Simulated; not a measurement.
Reactions of C₂H₈B₂O, SMILES `CCBBO`.

Gas-phase electronic energies from the program, PBE0-D4/def2-TZVP geometries. CCSD(T)/CBS is the MP2 limit (def2-TZVPP, def2-QZVPP) plus CCSD(T) − MP2 in def2-TZVPP, frozen cores. Functionals use def2-TZVPP. B3LYP here is the variant with VWN-RPA as its local correlation; programs differ in this. Elements past krypton have def2 core potentials. For Ge, I, Sn outer-core shells are correlated without core-valence functions, which leaves a few kJ/mol of doubt a bond. Scalar relativity is left out up to krypton. One conformer a species, not always the lowest.

```
                                                            reaction  PBE-D4 (kJ/mol)  PBE0-D4 (kJ/mol)  B3LYP-D4 (kJ/mol)  B2PLYP (kJ/mol)  CCSD(T)/CBS(def2) (kJ/mol)
`CCBBO` + `C=[C]([AlH2])[GeH3]` → `CC[BH][GeH3]` + `C=[C]([AlH2])BO`              -47               -48                -47              -46                         -47
                           `CCBBO` + `C=C(N)I` → `C=C(I)NC` + `CBBO`               11                11                  9               10                          12
                                 `CCBBO` + `CNC` → `CCN(C)C` + `BBO`               54                53                 49               49                          46
   `CCBBO` + `[CH3][AlH][GeH3]` → `CC[BH][AlH][CH3]` + `O[BH][GeH3]`               56                56                 56               54                          51
         `CCBBO` + `CC[SiH](F)[SiH3]` → `CCBB[SiH3]` + `CC[SiH](O)F`               15                11                  8                6                           4
                           `CCBBO` + `O[SiH3]` → `OBB[SiH3]` + `CCO`              152               158                167              172                         173
                                   `CCBBO` + `CCS` → `CCBCC` + `OBS`             -149              -152               -149             -153                        -151
   `CCBBO` + `[CH3][AlH][SnH3]` → `[CH3][AlH][BH]O` + `CC[BH][SnH3]`               74                76                 75               73                          68
                                 `CCBBO` + `CCSC` → `CSBO` + `CCBCC`             -141              -144               -142             -147                        -143
  `CCBBO` + `[CH3][AlH][S][SiH3]` → `CCBS[SiH3]` + `[CH3][AlH][BH]O`               52                56                 59               55                          56
```

Largest T1 diagnostic: 0.014, for `OBB[SiH3]`.

Wall times of runs on species here (6 to 16 atoms): PBE-D4/def2-TZVPP single point (29 runs), 0.85 to 16 s each on 2 to 4 threads; B3LYP-D4/def2-TZVPP single point (29 runs), 1.1 to 17 s each on 2 to 4 threads; PBE0-D4/def2-TZVP relaxation (29 runs), 6 s to 7 min each on 2 to 4 threads, plus one NVIDIA H100 GPU for one of the runs; PBE0-D4/def2-TZVP vibrational analysis (21 runs), 20 s to 6.5 min each on 2 to 4 threads, plus one NVIDIA H100 GPU for one of the runs. They ran on various AMD EPYC, Arm Neoverse and Intel Xeon processors (where recorded). Some hosts and some GPUs were shared, and the program was a development build.
